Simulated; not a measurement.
Reactions of C4H5ClO (`C=C(C)C(=O)Cl`).

Gas-phase electronic energies from the program, PBE0-D4/def2-TZVP geometries. CBS: MP2 limit from def2 TZ/QZ plus the TZ coupled-cluster correction, frozen cores. This one scheme is used for every species, atoms too. Functionals use def2-TZVPP. No spin–orbit coupling; open shells (•) take unrestricted orbitals. Spin–orbit coupling would lower the free atoms: a little for C, Cl, O. Bonds to Ge are less sure, by a few kJ/mol each and by 10 to 20 or more in all where they break to atoms, as the def2 sets lack core-valence functions. Scalar relativity is left out up to krypton. One conformer a species, not always the lowest.

| reaction | B2PLYP (eV) | HF/CBS(def2) (eV) | MP2/CBS(def2) (eV) | ωB97X-V (eV) | CCSD(T)/CBS(def2) (eV) |
| --- | --- | --- | --- | --- | --- |
| `C=C(C)C(=O)Cl` + H₂ → `C=CC(=O)Cl` + CH₄ | -0.67 | -0.87 | -0.52 | -0.60 | -0.58 |
| `C=C(C)C(=O)Cl` + CH₄ → `CC(=O)Cl` + `C=CC` | 0.14 | -0.03 | 0.21 | 0.14 | 0.16 |
| `C=C(C)C(=O)Cl` + `FC(F)F` → `O=C(Cl)C(F)(F)F` + `C=CC` | 0.59 | 0.53 | 0.66 | 0.54 | 0.59 |
| `C=C(C)C(=O)Cl` + `N=C=C=O` → `CN=C=C=O` + `C=CC(=O)Cl` | 0.16 | 0.10 | 0.25 | 0.22 | 0.26 |
| `C=C(C)C(=O)Cl` → 4 C• + Cl• + 5 H• + O• | 47.81 | 34.59 | 49.46 | 48.25 | 48.14 |
| `C=C(C)C(=O)Cl` → `OC1=C(CCl)C1` | 2.32 | 2.31 | 2.19 | 2.18 | 2.26 |
| `C=C(C)C(=O)Cl` + CH₃OH → `C=C(C)C(=O)OC` + HCl | -0.59 | -0.79 | -0.55 | -0.67 | -0.61 |
| `C=C(C)C(=O)Cl` → `ClC1=CCOC1` | 0.82 | 0.63 | 0.70 | 0.60 | 0.69 |
| `C=C(C)C(=O)Cl` + `[SH][GeH2][Cl]` → `C[S][GeH2][Cl]` + `C=CC(=O)Cl` | 0.19 | 0.16 | 0.21 | 0.21 | 0.20 |
| `C=C(C)C(=O)Cl` + H₂O → `C=C(C)C(=O)O` + HCl | -0.46 | -0.71 | -0.33 | -0.53 | -0.41 |

Largest T1 diagnostic: 0.019, for `N=C=C=O`.

Wall-clock times of runs on species here (2 to 15 atoms): PBE0-D4/def2-TZVPP single point (19 runs), 0.05 to 4.8 s each on 2 to 4 threads, plus one NVIDIA H100 GPU for one of the runs; PBE0-D4/def2-TZVP vibrational analysis (16 runs), 0.15 s to 2.8 min each on 2 to 4 threads, plus one NVIDIA H100 GPU for one of the runs. They ran on various AMD EPYC, Arm Neoverse and Intel Xeon processors (where recorded). Some hosts and some GPUs were shared, so the times are rough. The program was a development build.
